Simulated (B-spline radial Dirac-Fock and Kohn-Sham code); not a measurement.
Model: Dirac-Fock ΔSCF + Breit + QED. Program: a B-spline atomic structure program. Correlation and solid-state effects are left out.

**Question.** Identify the element and charge state from the binding energies below (tabulated ground configuration; the least bound level is included).

| level | binding energy (eV) |
| --- | --- |
| 2p1/2 | 10145.2 |
| 2p3/2 | 9610.5 |
| 3s | 4301.2 |

**Answer.** Nd⁴⁹⁺: Z = 60 with 11 electrons, [Ne] 3s1.

**Question.** An atom or ion in its tabulated ground configuration has these computed binding energies (the last is its least bound level). Which is it?

```csv
level,binding energy (eV)
K,155133.1
L1,38985.1
"L2,3",34427.6
```

**Answer.** Fm⁹⁴⁺: Z = 100 with 6 electrons, [He] 2s2 2p2. The hydrogen-like estimate √(E/Ry) = 106.8 for the K level lies 6.8 above Z (screening lowers it, relativity raises it); the outermost level, at 34427.6 eV, fixes the charge.

**Question.** Identify the element and charge state from the binding energies below (tabulated ground configuration; the least bound level is included).

| level | binding energy (eV) |
| --- | --- |
| K | 37368.7 |
| L1 | 8081.5 |
| L2 | 7762.4 |
| L3 | 7429.4 |
| M1 | 3242.5 |

**Answer.** Xe⁴²⁺: Z = 54 with 12 electrons, [Ne] 3s2. The hydrogen-like estimate √(E/Ry) = 52.4 for the K level lies 1.6 below Z (screening lowers it, relativity raises it); the outermost level, at 3242.5 eV, fixes the charge.

**Question.** Identify the element and charge state from the binding energies below (tabulated ground configuration; the least bound level is included).

```tsv
level	binding energy (eV)
K	13317.0
L1	2787.6
L2,3	2636.1
```

**Answer.** As²⁵⁺: Z = 33 with 8 electrons, [He] 2s2 2p4. The hydrogen-like estimate √(E/Ry) = 31.3 for the K level lies 1.7 below Z; the outermost level, at 2636.1 eV, fixes the charge.

**Question.** An atom or ion in its tabulated ground configuration has these computed binding energies (the last is its least bound level). Which is it?

```
level  binding energy (eV)
   3s               3691.2
3p3/2               2974.6
3d3/2               2508.2
   4s                929.4
   5s                240.7
4f7/2                217.6
   5d                114.0
```

**Answer.** Hg⁷⁺: Z = 80 with 73 electrons, [Xe] 4f14 5d5.
